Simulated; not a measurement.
`CCB(S)Br` + HCl → `CCB(Cl)Br` + H₂S at 400 K and 1 bar (ligand exchange at a B–S bond).

Isolated molecules relaxed with PBE0-D4/def2-TZVP; ΔE leaves out vibrations. CCSD(T)/CBS adds triple-zeta CCSD(T) − MP2 to the extrapolated MP2 energy (def2 sets, frozen cores). This one scheme is used for every species. For Br outer-core shells are correlated without core-valence functions, which leaves a few kJ/mol of doubt a bond. Scalar relativity is left out up to krypton. Each species was taken in one conformer, which may not be the lowest.

```csv
species,CCSD(T)/CBS energy (Eh),H − E (kJ/mol),S (J/(mol·K))
`CCB(S)Br`,-3075.68551,244.2,402.2
HCl,-460.38127,29.6,195.4
`CCB(Cl)Br`,-3137.09686,218.2,388.1
H₂S,-398.97279,53.4,215.9
```

H − E and S are ideal-gas, rigid-rotor, harmonic terms from PBE0-D4/def2-TZVP, for one conformer and one mirror image of each species. 1 Eh = 2625.50 kJ/mol, R = 8.31446 J/(mol·K).

Task: By hand: ΔE, ΔH, ΔS and ΔG.

Result: ΔE = (-3137.09686) + (-398.97279) − (-3075.68551) − (-460.38127) = -0.00287 Eh = -7.5 kJ/mol. Δ(H − E) = 218.2 + 53.4 − 244.2 − 29.6 = -2.2, so ΔH = -9.7 kJ/mol. ΔS = 388.1 + 215.9 − 402.2 − 195.4 = 6.4 J/(mol·K). ΔG = -9.7 − 400 × (6.4)/1000 = -12.3 kJ/mol.

Task: By hand: the equilibrium constant, and the temperature at which ΔG would vanish if ΔH and ΔS stayed fixed.

Result: log₁₀ K = −ΔG/(RT ln 10) = 1.6. ΔH and −TΔS have one sign here, so there is no such temperature.

The number of gas molecules stays the same, so ΔS is small and ΔH decides. A doubt of 5 kJ/mol in ΔE shifts log₁₀ K by 0.7 here. Other conformers and mirror images would add mixing entropy, several J/(mol·K) or more a flexible species. Modes under 60 cm⁻¹, often nearly free rotors, make the harmonic entropy too high. These are equilibria of isolated gas molecules and say nothing of rates. Largest T1 diagnostic: 0.011 (customary marks: 0.02 for closed shells, 0.045 for open ones).

ΔS is within the doubt of such terms, so its sign, and with it that verdict, could turn.

Wall times of runs on species here (2 to 11 atoms): PBE0-D4/def2-TZVP relaxation (4 runs), 0.6 to 47 s each; PBE0-D4/def2-TZVP vibrational analysis (4 runs), 1.5 s to 3.9 min each. They ran on 2 to 4 threads of Arm Neoverse V1 (where recorded). Some hosts were shared, and the program was a development build.
